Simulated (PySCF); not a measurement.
Method: delta-SCF UKS SCAN, pcX-2 on the ionised atom, pcseg-1 elsewhere, spin-free X2C (PySCF). Geometries: PBE0-D3(BJ)/def2-SVP; isolated species, one conformer each. Kα1 is taken as the energy difference of the 1s-hole and 2p3/2-hole states at the ground state's geometry. For 2p shells one spin-free hole was relaxed; a mean-field spin–orbit operator and the ground-state splitting of the three 2p orbitals were then diagonalised within the shell. The shell's mean is (2 × 2p3/2 + 2p1/2)/3, and the degeneracies 2j + 1 give areas of 2:1.

```csv
site,Si 2p3/2 (eV)
Si4 in `[CH3:1][C:2](=[S:3])[Si@H:4]1[CH2:5][CH2:6][SiH2:7][O:8]1`,106.96
Si2 in `[NH2:1][SiH2:2][CH2:3][SiH3:4]`,106.73
silicon in `C1C[SiH2][SiH2]C1`,106.04
Si4 in `[CH3:1][SiH:2]1[CH2:3][SiH2:4][CH2:5]1`,106.30
```

Task: What are the Si 1s binding energies, and the Kα1 emission energies that follow?

Result: 
```csv
site,bonded to,1s (eV),2p3/2 (eV),Kα1 = 1s − 2p3/2 (eV)
silicon in `C1C[SiH2][SiH2]C1`,"C, 2 H and Si",1845.72,106.04,1739.68
Si4 in `[CH3:1][SiH:2]1[CH2:3][SiH2:4][CH2:5]1`,2 C and 2 H,1846.12,106.30,1739.82
Si2 in `[NH2:1][SiH2:2][CH2:3][SiH3:4]`,"N, C and 2 H",1846.60,106.73,1739.87
Si4 in `[CH3:1][C:2](=[S:3])[Si@H:4]1[CH2:5][CH2:6][SiH2:7][O:8]1`,"O, 2 C and H",1846.85,106.96,1739.89
```

Ranges: 1s 1.13 eV, 2p3/2 0.92 eV, Kα1 0.21 eV.

Time and hardware: 4 timed runs behind this (inputs of 13 to 18 atoms) took 31 s to 2.6 min of wall time each, on one thread of Arm Neoverse V1 or Arm Neoverse V2 (where recorded). Some hosts were shared with other jobs, which can slow a run.
